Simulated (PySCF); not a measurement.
Species: C4H7As.
Cartesian coordinates in Å at the PBE0-D3(BJ)/def2-SVP level; atoms count from 1:
```xyz
12
C4H7As angstrom
C      1.579    1.091    0.564
C      1.163   -0.006    0.256
C      0.625   -1.290   -0.130
As    -1.026   -1.200   -1.254
C     -2.024    0.098   -0.171
H      1.964    2.053    0.845
H      0.364   -1.889    0.758
H      1.363   -1.874   -0.702
H     -0.448   -0.168   -2.218
H     -2.851    0.498   -0.774
H     -1.378    0.922    0.164
H     -2.449   -0.417    0.702
```

Jobs on this species (12 atoms, 64 electrons) with PySCF (density fitting). Hardware of each: Arm Neoverse V2, one thread (shared host). The host was shared with other jobs, so the times are rough. Peak memory is the resident size of the whole Python process, interpreter and libraries included.

| level and settings | work | basis functions | SCF cycles | wall time | peak memory |
| --- | --- | --- | --- | --- | --- |
| PBE0/pcSseg-1 | shieldings | 144 | ? | ? | ? |
| LDA/def2-SVPD | 10 singlets by full TDDFT, 4 Tamm–Dancoff triplets, polarisability, ΔSCF ions | 174 | ? | ? | ? |
| PBE0/pcSseg-0 | shieldings, charges and field gradients | 75 | 12 | 5.3 s | 0.48 GiB |
| BHandHLYP/pcSseg-1 | shieldings | 144 | 11 | 11 s | 0.81 GiB |
| CAM-B3LYP/pcSseg-1 | shieldings | 144 | 12 | 15 s | 0.85 GiB |
| wB97X-D/pcSseg-1 | shieldings | 144 | 12 | 15 s | 0.82 GiB |
| PBE0/pcSseg-2 | shieldings, charges and field gradients | 305 | 12 | 42 s | 1.3 GiB |
| PBE0/def2-SVPD | 10 singlets by full TDDFT, 4 Tamm–Dancoff triplets, polarisability, ΔSCF ions | 174 | 12 | 2.3 min | 0.79 GiB |
| LC-wPBE/pcSseg-1 | shieldings | 144 | 12 | 20 s | 0.82 GiB |

Q: Fill in the missing figures.

A: 
- PBE0/pcSseg-1; shieldings: 11 s, 0.82 GiB, 12 SCF cycles
- LDA/def2-SVPD; 10 singlets by full TDDFT, 4 Tamm–Dancoff triplets, polarisability, ΔSCF ions: 63 s, 0.62 GiB, 14 SCF cycles

Q: What do all jobs in the table cost together?

A: About 5.3 min; the longest takes about 43 % of that, and about 26 times as long as the shortest.
